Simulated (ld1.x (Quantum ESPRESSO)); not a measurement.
# Building the RRKJ potential for Lr (Z = 103) (PBE, fully relativistic).

```
Element                 : lawrencium (Lr)
Generator               : ld1.x (Quantum ESPRESSO) 7.5
Type                    : norm-conserving RRKJ (Kleinman–Bylander form)
Functional              : PBE
Relativity              : fully relativistic
Frozen core             : [Xe] 4f14 5d10
Valence charge          : 25
Reference configuration : 5f13 6s2 6p6 6d1 7s2 7p1
Partial waves           : 6s (bound): rc 2.05 bohr; 6p (bound): rc 1.80 bohr; 6d (bound): rc 3.45 bohr; 5f (bound): rc 1.40 bohr
Local potential         : all-electron potential smoothed inside 1.50 bohr (lloc = -2)
Core correction         : none
rho0                    : 0.01
```

Open shells are filled in proportion to 2j + 1 (rel_dist='average').

Occupied shells without a wave of their own: 7p, 7s. They enter only through the test configuration that unscreens the potential.

Poles of the logarithmic derivatives, all-electron (AE) and pseudo (PS). s: poles at 0.1, 4.3 (AE) and 0.1, 4.4 (PS) Ry. p1/2: poles at 0.8 (AE) and 0.8 (PS) Ry. p3/2: poles at -2.3, 1.4 (AE) and -2.3, 1.4 (PS) Ry. d3/2: poles at -0.1, 3.0 (AE) and -0.1, 3.3 (PS) Ry. d5/2: poles at -0.0, 3.1 (AE) and -0.0, 3.4 (PS) Ry. f5/2: poles at 2.0 (AE) and 2.0 (PS) Ry. f7/2: poles at 2.0 (AE) and 2.1 (PS) Ry. Test radius 3.75 bohr.

* Largest excitation error: +600 meV (all-electron minus pseudo) for 5f13 6s2 6p6 6d0 7s0 7p0, out of 7 test configurations

A Bessel basis up to 400 Ry misses an occupied level by 0.07 Ry, so cutoffs and ghosts were not judged.

Time and hardware: the calculation behind this took 3.7 s on one thread (processor not recorded).
